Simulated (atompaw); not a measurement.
**LDA (PW92) PAW (atompaw) dataset for vanadium (V), scalar-relativistic all-electron reference.**

```json
{
  "Element": "vanadium",
  "Generator": "atompaw 4.2.0.5",
  "Type": "PAW",
  "Functional": "LDA (PW92)",
  "Relativity": "scalar-relativistic",
  "Frozen core": "[Ne] 3s2",
  "Valence charge": "11",
  "Reference configuration": "3p6 3d3 4s2 4p0",
  "Partial waves": "4s (bound): rc 2.20 bohr; 4s channel at 3.55 Ry: rc 2.20 bohr; 3p (bound): rc 1.50 bohr; 4p (bound, empty): rc 2.50 bohr; 3d (bound): rc 2.50 bohr; 3d channel at -0.05 Ry: rc 2.50 bohr",
  "Local potential": "bessel scheme, radius 2.50 bohr",
  "Core correction": "smooth core density matched at 2.30 bohr",
  "Augmentation charge": "sinc compensation charge, radius 2.45 bohr; PAW radius 2.50 bohr; waves and projectors: modrrkj vanderbiltortho"
}
```

All-electron outer shells of the reference configuration (LDA (PW92), scalar-relativistic, ld1.x):

```json
{"shell": "2p", "level (eV)": "-502.82", "outermost node (bohr)": "–", "outermost maximum (bohr)": "0.21"}
{"shell": "3s", "level (eV)": "-69.83", "outermost node (bohr)": "0.38", "outermost maximum (bohr)": "0.82"}
{"shell": "3p", "level (eV)": "-43.96", "outermost node (bohr)": "0.35", "outermost maximum (bohr)": "0.84"}
{"shell": "3d", "level (eV)": "-5.38", "outermost node (bohr)": "–", "outermost maximum (bohr)": "0.88"}
{"shell": "4s", "level (eV)": "-4.85", "outermost node (bohr)": "1.17", "outermost maximum (bohr)": "2.72"}
{"shell": "4p", "level (eV)": "-1.53", "outermost node (bohr)": "1.30", "outermost maximum (bohr)": "3.63"}
```

Question: Estimate the cutoffs (Ry, on a coarse ladder) from which the occupation-weighted sum of valence levels, in a spherical-Bessel basis at the reference potential, stays within 10 and 1 mRy of its value at 400 Ry.

Answer: 35 Ry and 60 Ry.

Question: Does the potential have ghost states?

Answer: Ghost state, extra bound levels that the all-electron valence spectrum of the same l lacks: s at -9577.2 eV. A true bound ghost makes a file unfit for plane-wave use.

Question: Is the overlap operator S = 1 + Σ q|β⟩⟨β| positive definite (Bessel basis up to 400 Ry)?

Answer: Barely: its lowest eigenvalue is 0.001 (s channel).

Question: Which valence shell sets the plane-wave cutoff?

Answer: 3p: its level needs 45 Ry to come within 1 mRy, against 15 Ry for 3d.

Cost: the atompaw run behind this took 7.2 s of wall time on one thread (processor not recorded).
